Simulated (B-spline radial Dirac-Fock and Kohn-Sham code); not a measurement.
The computed values come from a B-spline atomic structure program: relaxed Dirac-Fock hole states (ΔSCF) with Breit and QED corrections and a finite nucleus. Free atoms and ions in their tabulated ground configurations, energies from the vacuum level.

**Question.** Order these levels by binding energy, lowest first.
A. Cs³⁺ 2p3/2
B. Xe⁷⁺ 2p1/2
C. Th⁷⁺ 3d5/2
D. Ac³⁺ 3p3/2
E. Cs⁺ 2p1/2
F. Ir⁺ 3p1/2

**Answer.** F (2932.8 eV), C (3425.7 eV), D (3953.3 eV), A (5051.0 eV), B (5207.1 eV), E (5372.4 eV).

**Question.** Order these levels by binding energy, lowest first.
A. Ag⁷⁺ 1s
B. Tl⁴⁺ 2p3/2
C. No⁶⁺ 2s
D. Es⁶⁺ 2s
E. Ts 2p3/2
F. Nb 1s

**Answer.** B (12712.7 eV), F (18990.7 eV), A (25653.6 eV), D (26891.7 eV), C (29333.9 eV), E (30160.2 eV).

**Question.** Order these levels by binding energy, lowest first.
A. Nd⁶⁺ 4f
B. Ca⁺ 3p1/2
C. Db⁴⁺ 6p1/2
D. La⁺ 5s
E. Rh⁶⁺ 4d
F. Au 5p1/2

**Answer.** B (41.46 eV), D (51.02 eV), F (81.97 eV), A (90.22 eV), E (95.68 eV), C (102.0 eV).

**Question.** Order these levels by binding energy, lowest first.
A. Sr²⁺ 3s
B. Cm²⁺ 5p3/2
C. Fr³⁺ 4f7/2
D. Np⁵⁺ 5d5/2
E. Md²⁺ 5p3/2
F. Tm⁵⁺ 4d3/2

**Answer.** D (168.4 eV), B (259.9 eV), F (270.3 eV), C (287.6 eV), E (307.3 eV), A (384.9 eV).
